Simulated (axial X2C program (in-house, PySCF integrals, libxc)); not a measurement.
## Which molecule has these constants?

All values come from calculations with an in-house relativistic program for diatomic molecules, spin-free (one-electron X2C) or two-component (2c: spin–orbit coupling with atomic mean-field Coulomb and Gaunt terms, which also bring small scalar terms), in Dyall basis sets with cores contracted in-house; open shells are unrestricted.

A two-component PBE0 calculation in a Dyall 3-zeta basis gave Re = 1.469 Å, ωe = 2421.4 cm⁻¹, De = 3.32 eV, dipole magnitude 0.52 D, Ω = 3/2.

Task: Which molecule is it?
A. LvH
B. SeH
C. OH
D. TeH

Result: B. The others have OH 0.971 Å and 3761.8 cm⁻¹ (Ω = 3/2); LvH 2.015 Å and 1386.8 cm⁻¹ (Ω = 3/2); TeH 1.663 Å and 2129.6 cm⁻¹ (Ω = 3/2).

Each entry is the lowest single determinant of a limited PBE0 search at one distance. De goes to single-determinant-based atoms at the same level (for ions the charge split of lowest energy) and is withheld (n/a) where an atom does not fit its ground term or J level. Main or longest-lived isotopes. Some light 2c atoms are not at their ground J level, so De misses part of their lowering (0.04 eV or less). The functionals have no current term, which raises determinants with orbital currents.

Run times: 4 timed runs behind this (inputs of 2 atoms) took 2.1 to 11 s of wall time each, on one thread of various Arm Neoverse and Intel Xeon processors. The hosts were shared with other jobs.
